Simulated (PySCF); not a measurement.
A homologous series of growing length: n-germane methyl/methyl. All species are isolated molecules in the gas phase. One relaxed conformer stands for each flexible species; it need not be the lowest. Strings in code marks are SMILES.

Level of theory: PySCF 2.14.0 with PBE0-D4/def2-TZVP // PBE0-D3(BJ)/def2-SVP. Excitations are Tamm–Dancoff values on a coarser integration grid. The basis has no diffuse functions, so Rydberg states are missing or too high.

```
n                                                                            species  T1 excitation (TDA) (eV)
-  ---------------------------------------------------------------------------------  ------------------------
2                                  `[CH3][GeH2][GeH2][CH3]` (C–Ge–Ge–C torsion 179°)                      6.10
3  `[CH3][GeH2][GeH2][GeH2][CH3]` (C–Ge–Ge–Ge torsion 180°, Ge–Ge–Ge–C torsion 180°)                      5.83
4                                               `[CH3][GeH2][GeH2][GeH2][GeH2][CH3]`                      5.33
5                                         `[CH3][GeH2][GeH2][GeH2][GeH2][GeH2][CH3]`                      4.98
6                                   `[CH3][GeH2][GeH2][GeH2][GeH2][GeH2][GeH2][CH3]`                      4.76
```

Question: Fit the T1 excitation (TDA) to a + b/n by least squares and give the limit of the infinite chain.

Answer: a = 4.23 eV and b = 4.02 eV, with a largest residual of 0.26 eV. The limit a is a rough one, since the points do not lie on a straight line in 1/n: from n = 4 on they fall more steeply than the fit.
